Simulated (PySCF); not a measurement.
# Unknowns

PySCF 2.14.0 with density-fitted response routines calculation with PBE0/pcSseg-1 with gauge-including orbitals and geometry from GFN2-xTB; relativity neglected, equivalent nuclei averaged, one computed conformer, gas phase.

δ = σ(ref) − σ, references computed at the same level: ¹H (σref 31.72) and ¹³C (σref 186.93) against TMS. Splittings of carbon signals by F and P are missing where no couplings were computed. Where no couplings were computed, multiplicities follow the n + 1 count of equivalent neighbours, and m marks all less simple cases (inequivalent or close neighbours, rings, F or P nearby). Shifts are as computed. Against solution values, carbons near 30 ppm lie about +3 ppm off and those near 130 ppm about +5 ppm. Of 1211 compounds with measured shifts, 218 miss one by over three times the rms of a fit or turn the order of signals round; such compounds aren't used in these exercises. OH and NH positions are gas-phase values without hydrogen bonding to other molecules.

**Question.** C7H6N2. ¹H NMR (600 MHz, computed): δ 11.23 (br s, 1H), 9.14 (d, 1H), 9.09 (s, 1H), 7.55 (d, 1H), 3.82 (s, 2H). ¹³C{¹H} NMR (computed): δ 172.7, 161.5, 154.8, 149.7, 147.2, 118.3, 47.0. Identify the compound.

**Answer.** `InChI=1S/C7H6N2/c8-7-3-5-4-9-2-1-6(5)7/h1-2,4,8H,3H2/b8-7+`. Rings plus π bonds: 6 (2 rings in the answer). 7 carbon signals for 7 carbons: no two carbons are equivalent. Carbon types of the structure: 3 × C, 3 × CH, 1 × CH2, leaving 1 H on heteroatoms. δC 172.7: C=N carbon. δC 154.8, 149.7: aromatic CH next to a ring nitrogen; the adjacent pyridine-type nitrogen withdraws density from it. δH 11.23: hydrogen on an imine nitrogen; labile proton, position sensitive to the medium. δH 9.14, 9.09: hydrogen on an aromatic CH next to a ring nitrogen; ring current plus the neighbouring ring nitrogen.

This is the structure that produced the data.

**Question.** C6H6F4O. ¹H NMR (500 MHz, computed): δ 2.31 (m, 1H), 1.67 (s, 3H), 1.57 (m, 1H), 1.44 (m, 1H). ¹³C{¹H} NMR (computed): δ 175.3 (C), 134.2 (C), 33.8 (CH), 25.8 (CH2), 24.2 (C), 15.2 (CH3). What is it?

**Answer.** `C[C@@]1(C(=O)F)C[C@H]1C(F)(F)F`. The formula gives 2 degrees of unsaturation (1 ring in the answer). 6 carbon signals for 6 carbons: no two carbons are equivalent. Carbon types of the structure: 3 × C, 1 × CH, 1 × CH2, 1 × CH3, which accounts for all hydrogens. δC 175.3: carbonyl carbon. δC 134.2: CF3 carbon; 3 electronegative neighbours deshield it. δC 33.8, 25.8, 24.2: three-membered-ring carbon. δC 15.2: methyl carbon; aliphatic region, no heteroatom directly attached.

The shifts were computed for this structure.

Timing: of two timed runs behind this (PBE0/pcSseg-1 NMR shielding; inputs of 15 to 17 atoms), the shorter took 51 s of wall time and the longer 1.8 min, on one thread of Intel Xeon at 2.5 GHz (where recorded). Some hosts were shared, so the times are rough.
